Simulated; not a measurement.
Values are calculated unless marked as measured or tabulated.
U2.5+, configuration [Hg] 5f(up 2, down 2) 6p(up 3, down 2.5) (fractional occupations, a model configuration). Level of theory: scalar-relativistic Kohn-Sham, r2SCAN, spin-polarised, spherical densities, finite nucleus; meta-GGA in the generalised Kohn-Sham scheme; Fermi nuclear charge, rms radius 5.8571 fm (a radial shooting solver on a logarithmic mesh with Libxc functionals). Some entries of the table are withheld. Estimate them.

orbital,occ.,eigenvalue (hartree),<1/r> (bohr^-1)
1s up,1,-4265.341,122.6
1s down,1,-4265.340,122.6
2s up,1,-799.3357,28.91
2s down,1,-799.3354,28.91
2p up,3,-664.5236,24.15
2p down,3,-664.5230,24.15
3s up,1,-202.7610,10.67
3s down,1,-202.7607,10.67
3p up,3,-165.1941,9.328
3p down,3,-165.1937,9.328
3d up,5,-132.4212,8.645
3d down,5,-132.4207,8.645
4s up,1,-52.37812,4.649
4s down,1,-52.37715,4.649
4p up,3,-40.06050,4.097
4p down,3,-40.05954,4.097
4d up,5,-27.56535,3.698
4d down,5,-27.56426,3.698
4f up,7,-14.34182,3.351
4f down,7,-14.34066,3.351
5s up,1,-12.07932,2.084
5s down,1,-12.07666,2.084
5p up,3,-8.28756,1.801
5p down,3,-8.28580,1.801
5d up,5,-4.24323,1.492
5d down,5,-4.24080,1.493
6s up,1,(1),0.8826
6s down,1,(2),0.8846
6p up,3,-1.47878,(3)
6p down,2.5,-1.45956,(4)
5f up,2,-0.67949,(5)
5f down,2,-0.67064,(6)

Answer. 
(1) 6s up eigenvalue (hartree): -2.38355
(2) 6s down eigenvalue (hartree): -2.36560
(3) 6p up <1/r> (bohr^-1): 0.7091
(4) 6p down <1/r> (bohr^-1): 0.7086
(5) 5f up <1/r> (bohr^-1): 0.9037
(6) 5f down <1/r> (bohr^-1): 0.9055

Cost: the run behind this took 0.43 s (wall time) on one thread (processor not recorded).
